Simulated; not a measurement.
Computed with an electronic-structure code on PBE0-D4/def2-TZVP structures; ΔE is electronic, products minus reactants. CCSD(T)/CBS is the MP2 limit (def2-TZVPP, def2-QZVPP) plus CCSD(T) − MP2 in def2-TZVPP, frozen cores. This one scheme is used for every species. Functionals use def2-TZVPP. B3LYP here is the variant with VWN-RPA as its local correlation; programs differ in this. HSE06 is defined as in plane-wave codes. def2 core potentials past Kr. For Br, Sn outer-core shells are correlated without core-valence functions, which leaves a few kJ/mol of doubt a bond. Scalar relativity is left out up to krypton. Each species was taken in one conformer, which may not be the lowest.

Reaction (ligand exchange at the Sn–N bond): `[NH2][Sn][Br]` + CH₃OH → `C[O][Sn][Br]` + NH₃

```csv
level,ΔE (kJ/mol),difference from CCSD(T)/CBS
LDA (SPW92),-29.5,2.3
PBE-D4,-33.2,-1.4
BLYP-D4,-38.5,-6.7
r2SCAN-D4,-31.7,0.1
B97M-V,-37.3,-5.5
PBE0-D4,-27.8,4.0
B3LYP-D4,-33.8,-2.0
r2SCANh-D4,-29.8,2.0
r2SCAN0-D4,-27.1,4.7
HSE06-D4,-27.7,4.1
BHLYP-D4,-30.0,1.8
CAM-B3LYP-D4,-31.5,0.3
ωB97X-V,-29.5,2.3
ωB97M-V,-28.3,3.5
B2PLYP,-31.1,0.7
PBE-QIDH,-26.0,5.8
PBE,-30.8,1.0
revPBE,-29.9,1.9
BLYP,-34.0,-2.2
r2SCAN,-31.0,0.8
PBE0,-25.5,6.3
B3LYP,-30.0,1.8
r2SCANh,-28.9,2.9
r2SCAN0,-26.2,5.6
HSE06,-25.5,6.3
CAM-B3LYP,-29.0,2.8
LC-ωPBE,-25.3,6.5
RPA@PBE/def2-TZVPP,-28.2,3.6
HF/def2-SVP,-23.9,7.9
MP2/def2-SVP,-31.9,-0.1
CCSD/def2-SVP,-29.5,2.3
HF/def2-TZVPP,-21.2,10.6
MP2/def2-TZVPP,-30.1,1.7
SCS-MP2/def2-TZVPP,-29.4,2.4
CCSD/def2-TZVPP,-26.3,5.5
CCSD(T)/def2-TZVPP,-28.5,3.3
HF/def2-QZVPP,-22.3,9.5
MP2/def2-QZVPP,-32.4,-0.6
SCS-MP2/def2-QZVPP,-31.2,0.6
HF/CBS(def2),-22.5,9.3
CCSD(T)/CBS,-31.8,0
```

Question: What do rigid-rotor, harmonic-oscillator terms from PBE0-D4/def2-TZVP frequencies (298.15 K, 1 bar) make of the CCSD(T)/CBS value? (An estimate is asked.)

Answer: Computed: ΔZPE = -1.4 kJ/mol, ΔH = -30.8 kJ/mol, ΔS = -10 J/(mol·K), ΔG = -27.8 kJ/mol.

Largest T1 diagnostic among the species: 0.015.

From r2SCAN to r2SCAN0 (25 % exact exchange), in def2-TZVPP and without D4, ΔE moves by +4.8 kJ/mol. Leaving LDA and LC-ωPBE aside and taking each functional with its dispersion term where it has one, the values spread over 12.5 kJ/mol, from BLYP-D4 to PBE-QIDH.

CCSD(T)/CBS has its own doubt, a few kJ/mol and more with outer-core shells, so smaller differences from it don't rank the levels.

Wall-clock times of runs on species here (4 to 7 atoms): BLYP-D4/def2-TZVPP single point (4 runs), 0.46 to 2.4 s each on 2 to 4 threads; CAM-B3LYP-D4/def2-TZVPP single point (4 runs), 0.56 to 4.4 s each on 2 to 4 threads; r2SCANh-D4/def2-TZVPP single point (4 runs), 1.2 to 5 s each on 2 to 4 threads; wB97X-V/def2-TZVPP single point (4 runs), 1.9 to 8.5 s each on 2 to 4 threads; CCSD(T)/def2-TZVPP single point (4 runs), 1.6 to 41 s each on 2 to 4 threads, plus one NVIDIA H100 GPU for one of the runs; PBE0-D4/def2-TZVP vibrational analysis (4 runs), 7.5 to 99 s each on 2 to 4 threads. They ran on AMD EPYC 7R13 or AMD EPYC 9R45 (where recorded). Some hosts and some GPUs were shared with other jobs. The program was a development build.
